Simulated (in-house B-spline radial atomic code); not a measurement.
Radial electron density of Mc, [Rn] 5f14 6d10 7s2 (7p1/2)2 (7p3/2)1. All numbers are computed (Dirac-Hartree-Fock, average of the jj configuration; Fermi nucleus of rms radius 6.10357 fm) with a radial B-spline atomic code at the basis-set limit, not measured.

Columns: r (bohr), 4πr²n(r) (electrons per bohr), bar.

```
0.000174    11.76 ##
0.000221    16.36 ###
0.000281    22.31 ####
0.000357    29.85 #####
0.000454    39.37 #######
0.000577    51.14 #########
0.000733     65.5 ############
0.000932    82.71 ###############
 0.00118    102.4 ###################
 0.00151    125.6 #######################
 0.00191    149.2 ###########################
 0.00243    173.3 ################################
 0.00309    194.7 ####################################
 0.00393    210.3 #######################################
 0.00499    216.8 ########################################
 0.00635    212.6 #######################################
 0.00807    199.6 #####################################
  0.0103    184.1 ##################################
   0.013    177.4 #################################
  0.0166    187.6 ##################################
  0.0211    212.1 #######################################
  0.0268    232.5 ###########################################
   0.034    228.6 ##########################################
  0.0432    204.8 ######################################
  0.0549    196.5 ####################################
  0.0698    222.9 #########################################
  0.0888    239.4 ############################################
   0.113    203.1 #####################################
   0.143    168.6 ###############################
   0.182    184.2 ##################################
   0.232    177.1 #################################
   0.294      115 #####################
   0.374    79.54 ###############
   0.476    81.03 ###############
   0.605    66.13 ############
   0.768    42.05 ########
   0.977    27.09 #####
    1.24    18.21 ###
    1.58    11.27 ##
    2.01    6.203 #
    2.55    2.988 #
    3.24    1.252 
    4.12   0.4788 
    5.23   0.1735 
    6.65  0.05383 
    8.46  0.01196 
    10.7 0.001654 
    13.7 9.753e-05
```

On this grid the curve has 5 maxima, near 0.00499, 0.0268, 0.0888, 0.182, 0.476 bohr.

The 7s1/2 radial function P(r) = rR(r), positive near the nucleus, with its small component Q(r) (sign convention: Q ≈ (P' + κP/r)/2c):

| r (bohr) | P | Q |
| --- | --- | --- |
| 0.000174 | 0.02695 | -0.01067 |
| 0.000281 | 0.03611 | -0.01674 |
| 0.000454 | 0.04691 | -0.0237 |
| 0.000733 | 0.05911 | -0.03166 |
| 0.00118 | 0.07155 | -0.04044 |
| 0.00191 | 0.08163 | -0.04946 |
| 0.00309 | 0.0834 | -0.05678 |
| 0.00499 | 0.06728 | -0.05882 |
| 0.00807 | 0.02209 | -0.05026 |
| 0.013 | -0.05126 | -0.02664 |
| 0.0211 | -0.1141 | 0.008894 |
| 0.034 | -0.07132 | 0.03286 |
| 0.0549 | 0.1019 | 0.01657 |
| 0.0888 | 0.1267 | -0.02037 |
| 0.143 | -0.1724 | -0.008949 |
| 0.232 | -0.03486 | 0.01733 |
| 0.374 | 0.2888 | -0.006971 |
| 0.605 | -0.3367 | -0.004976 |
| 0.977 | -0.09868 | 0.007742 |
| 1.58 | 0.7556 | 0.0001651 |
| 2.55 | 0.6131 | -0.002343 |
| 4.12 | 0.1627 | -0.0007063 |
| 6.65 | 0.01349 | -5.601e-05 |

The calculation behind this took 2.4 s of wall time on one thread (processor not recorded).
